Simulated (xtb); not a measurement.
xtb input:

```bash
xtb mol.xyz --gfn 2 --ohess tight --chrg 0 --uhf 0
```
mol.xyz:
```
3

Ge    -0.01022447    -0.03878860     0.97578389
Br     0.99676839    -1.52634267    -0.46184881
Br    -1.05149850     1.51463015    -0.48056837
```

Q: What final total energy does it print?

A: -10.23575 Eh (GFN2-xTB).
